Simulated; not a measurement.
Consider the formal hydrolysis of a Zn–S bond: `[SH][Zn][SH]` + H₂O → `[OH][Zn][SH]` + H₂S.

Gas-phase electronic energies from the program, PBE0-D4/def2-TZVP geometries. CBS: MP2 limit from def2 TZ/QZ plus the TZ coupled-cluster correction, frozen cores. This one scheme is used for every species. Functionals use def2-TZVPP. B3LYP here is the variant with VWN-RPA as its local correlation; programs differ in this. HSE06 is defined as in plane-wave codes. Scalar relativity is left out up to krypton. One conformer a species, not always the lowest.

| level | ΔE (kJ/mol) | difference from CCSD(T)/CBS |
| --- | --- | --- |
| LDA (SPW92) | 58.1 | -2.3 |
| PBE-D4 | 59.5 | -0.9 |
| revPBE-D4 | 59.3 | -1.1 |
| BLYP-D4 | 51.1 | -9.3 |
| r2SCAN-D4 | 58.7 | -1.7 |
| B97M-V | 56.4 | -4.0 |
| PBE0-D4 | 66.1 | 5.7 |
| B3LYP-D4 | 57.1 | -3.3 |
| r2SCANh-D4 | 61.5 | 1.1 |
| HSE06-D4 | 66.4 | 6.0 |
| BHLYP-D4 | 62.7 | 2.3 |
| CAM-B3LYP-D4 | 52.9 | -7.5 |
| ωB97X-V | 55.6 | -4.8 |
| ωB97M-V | 59.7 | -0.7 |
| B2PLYP | 53.8 | -6.6 |
| PBE-QIDH | 63.7 | 3.3 |
| revPBE | 57.6 | -2.8 |
| BLYP | 48.1 | -12.3 |
| r2SCAN | 58.3 | -2.1 |
| PBE0 | 64.6 | 4.2 |
| r2SCAN0 | 64.6 | 4.2 |
| HSE06 | 64.9 | 4.5 |
| BHLYP | 59.4 | -1.0 |
| CAM-B3LYP | 51.2 | -9.2 |
| LC-ωPBE | 55.9 | -4.5 |
| RPA@PBE/def2-TZVPP | 46.9 | -13.5 |
| HF/def2-SVP | 65.1 | 4.7 |
| CCSD/def2-SVP | 51.6 | -8.8 |
| CCSD(T)/def2-SVP | 51.6 | -8.8 |
| HF/def2-TZVPP | 63.3 | 2.9 |
| MP2/def2-TZVPP | 56.4 | -4.0 |
| SCS-MP2/def2-TZVPP | 52.0 | -8.4 |
| CCSD(T)/def2-TZVPP | 54.9 | -5.5 |
| MP2/def2-QZVPP | 58.6 | -1.8 |
| SCS-MP2/def2-QZVPP | 54.3 | -6.1 |
| CCSD/def2-QZVPP | 56.6 | -3.8 |
| CCSD(T)/def2-QZVPP | 57.0 | -3.4 |
| HF/CBS(def2) | 60.4 | 0.0 |
| MP2/CBS(def2) | 61.8 | 1.4 |
| CCSD/CBS(def2) | 60.5 | 0.1 |
| CCSD(T)/CBS | 60.4 | 0 |

(1) What do rigid-rotor, harmonic-oscillator terms from PBE0-D4/def2-TZVP frequencies (298.15 K, 1 bar) make of the CCSD(T)/CBS value? (Best estimate.)

Largest T1 diagnostic among the species: 0.016.

Answers

(1) The program gave: ΔZPE = -6.4 kJ/mol, ΔH = +53.0 kJ/mol, ΔS = 7 J/(mol·K), ΔG = +50.9 kJ/mol.

From BLYP to BHLYP (50 % exact exchange), in def2-TZVPP and without D4, ΔE moves by +11.3 kJ/mol. At CCSD(T), def2-SVP lies −8.8 kJ/mol from the extrapolated value and def2-TZVPP −5.5 kJ/mol.

Wall-clock times of runs on species here (3 to 5 atoms): CCSD(T)/def2-SVP single point (2 runs), 0.15 s each; BLYP-D4/def2-TZVPP single point (4 runs), 0.2 to 3.1 s each; B3LYP-D4/def2-TZVPP single point (4 runs), 0.25 to 9.5 s each; B97M-V/def2-TZVPP single point (4 runs), 0.55 to 14 s each; CCSD(T)/def2-QZVPP single point (2 runs), 1.4 to 8 s each; PBE0-D4/def2-TZVP vibrational analysis (4 runs), 0.8 s to 2.1 min each. They ran on 2 threads of AMD EPYC 7R13 (where recorded). Some hosts were shared, so the times are rough. The program was a development build.
